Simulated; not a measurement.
Results of a calculation; reference values are marked as such.
Species: the terbium ion Tb63+. Configuration: 1s1.5 2p0.5 (fractional occupations, a model configuration). Level of theory: scalar-relativistic Kohn-Sham, RPBE, spin-unpolarised, spherical densities, point nucleus (a radial shooting solver on a logarithmic mesh with Libxc functionals).

Unscreened Slater integrals over Kohn-Sham orbitals (eV).

integral    value
F0(2p,2p)  330.15
F2(2p,2p)  157.72
F0(2p,1s)  445.87
G1(2p,1s)  91.104
F0(1s,1s)  1207.7

Derived for the open shells (J is the average intra-shell exchange parameter used in DFT+U). 2p: J = F2/5 = 31.54 eV.

The calculation behind this took 0.04 s on one thread (processor not recorded).
